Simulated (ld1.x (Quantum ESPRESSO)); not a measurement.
Ag (Z = 47): what ld1.x (Quantum ESPRESSO) 7.5 does with a changed input

Command:

```bash
ld1.x < Ag.in > Ag.out
```

Input:

```
&input
   title='Ag', zed=47., rel=1, dft='PBESOL', iswitch=3,
   config='[Kr] 4d10 5s0 5p1',
   nld=3, rlderiv=4.05, eminld=-3.0, emaxld=5.0, deld=0.02
 /
 &inputp
   pseudotype=2, zval=1.0, tm=.true., lloc=2,
   nlcc=.true., new_core_ps=.true., rcore=1.30,
   file_pseudopw='Ag.UPF', file_wfcaegen='ae.wfc', file_wfcncgen='nc.wfc', file_beta='beta', file_chi='chi'
 /
3
5S  1  0   0.00   0.00  2.35  2.35  0.0
5P  2  1   1.00   0.00  3.75  3.75  0.0
4D  3  2  10.00   0.00  2.00  2.00  0.0
 &test
   configts(1)='4d10 5s0 5p1'
 /
```

This is an input that runs to its end, with one change: valence charge typed as zval=1.0. The unchanged file is no sound one. Note: ghost states, extra bound levels that the all-electron valence spectrum of the same l lacks: s at -96.1 eV, p at -20.2 eV. A true bound ghost makes a file unfit for plane-wave use.

How does the run end?

The program refuses the input: "ld1_readin: supplied (  1.00) and calculated ( 11.00) valence charge do not match".

```
Program LD1 v.7.5

 %%%%%%%%%%%%%%%%%%%%%%%%%%%%%%%%%%%%%%%%%%%%%%%%%%%%%%%%%%%%%%%%%%%%%%%%%%%%%%
     Error in routine ld1_readin (1):
     supplied (  1.00) and calculated ( 11.00) valence charge do not match
 %%%%%%%%%%%%%%%%%%%%%%%%%%%%%%%%%%%%%%%%%%%%%%%%%%%%%%%%%%%%%%%%%%%%%%%%%%%%%%

     stopping ...
```
